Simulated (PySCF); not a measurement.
A series of related molecules.

All values: PBE0/pcSseg-1 (PySCF) at GFN2-xTB geometries, gas phase, one conformer each.

Task: Rank by the highest Hirshfeld charge on any atom, highest value first.
A. `N#C[Si@@H]1C[C@@H](C[SiH3])C=CO1`
B. `[SiH3]C[C@H]1C=CO[SiH2]C1`
C. `[SiH3]C[C@@H]1C=CS[SiH2]C1`

Result: A (+0.476 e), B (+0.412 e), C (+0.324 e).

Task: Rank by dipole moment, highest first.
A. `[SiH3:1][CH2:2][C@H:3]1[CH:4]=[CH:5][O:6][SiH2:7][CH2:8]1` with Si1–C2–C3–C4 178°, C2–C3–C4–C5 89°, C4–C5–O6–Si7 8°, C5–O6–Si7–C8 11°, O6–Si7–C8–C3 -40°
B. `[N:1]#[C:2][Si@@H:3]1[CH2:4][C@@H:5]([CH2:6][SiH3:7])[CH:8]=[CH:9][O:10]1` with C4–C5–C6–Si7 -60°, C2–Si3–C4–C5 -78°, Si3–C4–C5–C6 -174°, C4–C5–C8–C9 36°, C8–C9–O10–Si3 -11°
C. `[SiH3:1][CH2:2][C@@H:3]1[CH:4]=[CH:5][S:6][SiH2:7][CH2:8]1` with Si1–C2–C3–C4 -65°, C2–C3–C4–C5 -77°, C4–C5–S6–Si7 -19°, C5–S6–Si7–C8 -2°, S6–Si7–C8–C3 40°
D. `[CH3:1][C@H:2]1[CH:3]=[CH:4][O:5][SiH2:6][CH2:7]1` with C1–C2–C3–C4 160°, C3–C4–O5–Si6 -11°, C4–O5–Si6–C7 -9°, O5–Si6–C7–C2 39°
E. `[SiH3:1][CH2:2][C@H:3]1[CH:4]=[CH:5][O:6][SiH2:7][NH:8][CH2:9]1` with Si1–C2–C3–C4 62°, C2–C3–C4–C5 -158°, C4–C5–O6–Si7 -42°, C5–O6–Si7–N8 2°, O6–Si7–N8–C9 50°

Result: B (4.03 D), E (2.17 D), C (2.00 D), D (1.34 D), A (0.90 D).

Task: Rank by HOMO–LUMO gap, highest first.
A. `[SiH3]C[C@H]1C=CO[SiH2]C1`
B. `[SiH3]C[C@H]1C=CO[SiH2]NC1`
C. `N#C[Si@@H]1C[C@@H](C[SiH3])C=CO1`

Result: B (7.17 eV), A (6.97 eV), C (6.33 eV).

All values together:

```tsv
SMILES	change	formula	μ (D)	HOMO (eV)	LUMO (eV)	lowest IAO charge (e)	highest IAO charge (e)	lowest Hirshfeld charge (e)	highest Hirshfeld charge (e)
[SiH3]C[C@H]1C=CO[SiH2]C1	parent	C5H12OSi2	0.90	-6.58	0.39	-0.598 (O)	+1.002 (Si)	-0.207 (O)	+0.412 (Si)
C[C@H]1C=CO[SiH2]C1	terminal Si group replaced by H	C5H10OSi	1.34	-6.55	0.63	-0.599 (O)	+1.011 (Si)	-0.208 (O)	+0.413 (Si)
[SiH3]C[C@@H]1C=CS[SiH2]C1	O replaced by S	C5H12SSi2	2.00	-6.37	0.02	-0.536 (C)	+0.686 (Si)	-0.157 (C)	+0.324 (Si)
[SiH3]C[C@H]1C=CO[SiH2]NC1	NH inserted into a Si-C bond	C5H13NOSi2	2.17	-6.62	0.55	-0.691 (N)	+1.101 (Si)	-0.246 (N)	+0.417 (Si)
N#C[Si@@H]1C[C@@H](C[SiH3])C=CO1	H on Si replaced by CN	C6H11NOSi2	4.03	-7.12	-0.79	-0.593 (O)	+1.142 (Si)	-0.202 (O)	+0.476 (Si)
```

Conformers: `[SiH3:1][CH2:2][C@H:3]1[CH:4]=[CH:5][O:6][SiH2:7][CH2:8]1` with Si1–C2–C3–C4 178°, C2–C3–C4–C5 89°, C4–C5–O6–Si7 8°, C5–O6–Si7–C8 11°, O6–Si7–C8–C3 -40°; `[CH3:1][C@H:2]1[CH:3]=[CH:4][O:5][SiH2:6][CH2:7]1` with C1–C2–C3–C4 160°, C3–C4–O5–Si6 -11°, C4–O5–Si6–C7 -9°, O5–Si6–C7–C2 39°; `[SiH3:1][CH2:2][C@@H:3]1[CH:4]=[CH:5][S:6][SiH2:7][CH2:8]1` with Si1–C2–C3–C4 -65°, C2–C3–C4–C5 -77°, C4–C5–S6–Si7 -19°, C5–S6–Si7–C8 -2°, S6–Si7–C8–C3 40°; `[SiH3:1][CH2:2][C@H:3]1[CH:4]=[CH:5][O:6][SiH2:7][NH:8][CH2:9]1` with Si1–C2–C3–C4 62°, C2–C3–C4–C5 -158°, C4–C5–O6–Si7 -42°, C5–O6–Si7–N8 2°, O6–Si7–N8–C9 50°; `[N:1]#[C:2][Si@@H:3]1[CH2:4][C@@H:5]([CH2:6][SiH3:7])[CH:8]=[CH:9][O:10]1` with C4–C5–C6–Si7 -60°, C2–Si3–C4–C5 -78°, Si3–C4–C5–C6 -174°, C4–C5–C8–C9 36°, C8–C9–O10–Si3 -11°.

Task: Give the shifts from the parent, `[SiH3]C[C@H]1C=CO[SiH2]C1`.

Result: 
```csv
SMILES,change in μ (D),change in HOMO (eV),change in LUMO (eV)
C[C@H]1C=CO[SiH2]C1,+0.44,+0.03,+0.24
[SiH3]C[C@@H]1C=CS[SiH2]C1,+1.10,+0.21,-0.37
[SiH3]C[C@H]1C=CO[SiH2]NC1,+1.27,-0.04,+0.16
N#C[Si@@H]1C[C@@H](C[SiH3])C=CO1,+3.13,-0.54,-1.18
```

Cost: 5 timed runs behind this (PBE0/pcSseg-1 NMR shielding; inputs of 17 to 22 atoms) took 57 s to 2.2 min of wall time each (median 1.7 min), on one thread of Arm Neoverse N1. The hosts were shared with other jobs, which can slow a run.
